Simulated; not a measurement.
C10H2F12O5Ti⁺, that is TiO(hfac)2 with one electron fewer. Charge 1, multiplicity 2. Geometry r2SCAN-D4/def2-SVP, that of the neutral singlet; atoms count from 1.

Cartesian coordinates in Å:
```
Ti 0.478 -0.013 0.702
O 1.374 -0.037 2.018
O 0.501 -1.905 0.004
C 1.243 -2.494 -0.833
C 0.976 -4.001 -0.950
F -0.274 -4.201 -1.376
F 1.118 -4.581 0.241
F 1.815 -4.589 -1.811
C 2.217 -1.890 -1.638
C 2.380 -0.501 -1.587
C 3.366 0.192 -2.538
F 4.259 0.891 -1.837
F 2.700 1.031 -3.337
F 4.022 -0.688 -3.303
O 1.758 0.293 -0.825
H 2.803 -2.488 -2.333
O -0.147 1.895 0.516
C -1.187 2.492 0.915
C -1.172 4.006 0.662
F -1.107 4.238 -0.652
F -0.106 4.554 1.245
F -2.271 4.602 1.141
C -2.304 1.893 1.511
C -2.340 0.499 1.646
C -3.598 -0.186 2.197
F -3.285 -0.918 3.267
F -4.111 -0.993 1.264
F -4.535 0.702 2.549
O -1.417 -0.303 1.326
H -3.155 2.497 1.816
```

Single mean-field runs in def2-TZVP are fitted with def2-universal-jkfit.

Question: Estimate the Mulliken populations of the heavy atoms from the PBE0/def2-TZVP orbitals of the program.

Answer: 
| atom | charge (e) | spin (α − β) | d electrons |
| --- | --- | --- | --- |
| Ti1 | 1.21 | -0.10 | 2.21 |
| O2 | -0.38 | 0.15 | – |
| O3 | -0.37 | 0.13 | – |
| C4 | 0.38 | -0.05 | – |
| C5 | 0.44 | 0.00 | – |
| F6 | -0.12 | 0.00 | – |
| F7 | -0.11 | 0.00 | – |
| F8 | -0.13 | 0.00 | – |
| C9 | -0.34 | 0.32 | – |
| C10 | 0.38 | -0.05 | – |
| C11 | 0.45 | 0.00 | – |
| F12 | -0.11 | 0.00 | – |
| F13 | -0.12 | 0.00 | – |
| F14 | -0.13 | 0.00 | – |
| O15 | -0.38 | 0.13 | – |
| O17 | -0.37 | 0.13 | – |
| C18 | 0.38 | -0.05 | – |
| C19 | 0.44 | 0.00 | – |
| F20 | -0.12 | 0.00 | – |
| F21 | -0.11 | 0.00 | – |
| F22 | -0.13 | 0.00 | – |
| C23 | -0.34 | 0.32 | – |
| C24 | 0.38 | -0.05 | – |
| C25 | 0.45 | 0.00 | – |
| F26 | -0.11 | 0.00 | – |
| F27 | -0.12 | 0.00 | – |
| F28 | -0.13 | 0.00 | – |
| O29 | -0.38 | 0.13 | – |
Mulliken values depend strongly on the basis.

Question: Where does the spin sit?

Answer: Summed by element: Ti -0.10, O 0.69, C 0.44, F -0.01, H -0.02, of 1 unpaired in all. Largest on single atoms: C23 0.32, C9 0.32, O2 0.15.

Question: And the Mayer bond orders between heavy atoms (over 0.3)?

Answer: Ti1–O2 2.21 (1.59 Å); Ti1–O3 0.51 (2.02 Å); Ti1–O15 0.51 (2.02 Å); Ti1–O17 0.51 (2.02 Å); Ti1–O29 0.51 (2.02 Å); O3–C4 1.40 (1.26 Å); C4–C5 1.00 (1.53 Å); C4–C9 1.26 (1.40 Å); C5–F6 1.17 (1.34 Å); C5–F7 1.18 (1.33 Å); C5–F8 1.16 (1.34 Å); C9–C10 1.26 (1.40 Å); C10–C11 1.00 (1.53 Å); C10–O15 1.39 (1.26 Å); C11–F12 1.18 (1.33 Å); C11–F13 1.17 (1.34 Å); C11–F14 1.16 (1.34 Å); O17–C18 1.40 (1.26 Å); C18–C19 1.00 (1.53 Å); C18–C23 1.26 (1.40 Å); C19–F20 1.17 (1.34 Å); C19–F21 1.18 (1.33 Å); C19–F22 1.16 (1.34 Å); C23–C24 1.26 (1.40 Å); C24–C25 1.00 (1.53 Å); C24–O29 1.39 (1.26 Å); C25–F26 1.18 (1.33 Å); C25–F27 1.17 (1.34 Å); C25–F28 1.16 (1.34 Å).
